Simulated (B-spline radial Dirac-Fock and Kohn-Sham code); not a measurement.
**X-ray scattering factor of Te¹⁴⁺**

System: the Te¹⁴⁺ ion, [Kr] 4d2.

Input file task.json (cfg lists n, l and occupation; rrms is the nuclear radius in fm):

```json
{"items": [{
  "Z": 52,
  "q": 14,
  "cfg": [[1, 0, 2], [2, 0, 2], [2, 1, 6], [3, 0, 2], [3, 1, 6], [3, 2, 10], [4, 0, 2], [4, 1, 6], [4, 2, 2]],
  "A": 130,
  "rrms": 4.7423,
  "do": ["scatter"],
  "s": [0.0, 0.07, 0.08, 0.1, 0.13, 0.16, 0.19, 0.24, 0.3, 0.37, 0.46, 0.57, 0.7, 0.87, 1.08, 1.34, 1.66, 2.06, 2.55, 3.16, 3.92, 4.86, 6.02],
  "pz": [0, 0.1, 0.2, 0.3, 0.4, 0.5, 0.6, 0.8, 1.0, 1.2, 1.4, 1.6, 1.8, 2.0, 2.5, 3.0, 4.0, 5.0, 7.0, 10.0, 15.0, 20.0, 30.0, 40.0, 60.0, 100.0],
  "hv_scatter": [1000, 2000, 8047.8, 10000, 30000, 50000, 100000, 200000]
}]}
```

Launch: `python xray_run.py task.json out`

Method: Dirac-Fock densities. Computed with a radial finite-basis atomic code. f₀ is the Fourier transform of the spherical electron density, S the Waller-Hartree incoherent function, and s = sin θ/λ.

```
s (Å⁻¹)      f₀       S
      0  38.000   0.000
   0.07  37.694   0.293
   0.08  37.601   0.382
    0.1  37.381   0.590
   0.13  36.965   0.978
   0.16  36.454   1.446
   0.19  35.857   1.982
   0.24  34.698   2.990
    0.3  33.096   4.319
   0.37  31.051   5.928
   0.46  28.347   7.956
   0.57  25.227  10.267
    0.7  22.079  12.726
   0.87  18.911  15.493
   1.08  16.021  18.237
   1.34  13.147  20.930
   1.66  10.186  23.670
   2.06   7.563  26.435
   2.55   5.856  28.984
   3.16   4.837  31.228
   3.92   3.908  33.131
   4.86   2.872  34.636
   6.02   1.984  35.702
```

f₀ starts at the number of electrons, 38, and has fallen to half at s ≈ 0.87 Å⁻¹. The sum of ⟨r²⟩ over the electrons is 8.547 bohr².
